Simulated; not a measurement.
Values are calculated unless marked as measured or tabulated.
Species: Cl III. Configuration: [He] 2s2 2p4 3s2 3p3 4s2 (not the ground configuration). Level of theory: non-relativistic Kohn-Sham, r2SCAN, spin-polarised, spherical densities, point nucleus; open shells are filled with parallel spins first; meta-GGA in the generalised Kohn-Sham scheme (a radial shooting solver on a logarithmic mesh with Libxc functionals).

Normalised radial functions P(r) = r R(r), r in bohr:

r         4s down
0.003364   0.0191
0.004978   0.0274
0.007308   0.0387
0.01082    0.0538
0.01588    0.0721
0.0235     0.0926
0.0345     0.1096
0.05065    0.1137
0.07497    0.0890
0.1101     0.0214
0.1629    -0.0888
0.2391    -0.1881
0.3539    -0.1780
0.5196     0.0113
0.769      0.2774
1.129      0.2956
1.671     -0.0997
2.453     -0.5760
3.63      -0.5908
5.33      -0.2333
7.887     -0.0289

4s down: eigenvalue -17.652 eV, 3 radial nodes at r = 0.120, 0.511, 1.55 bohr, <r> = 3.25 bohr, 90 % of the charge inside 4.62 bohr.

The calculation behind this took 0.16 s of wall time on one thread (processor not recorded).
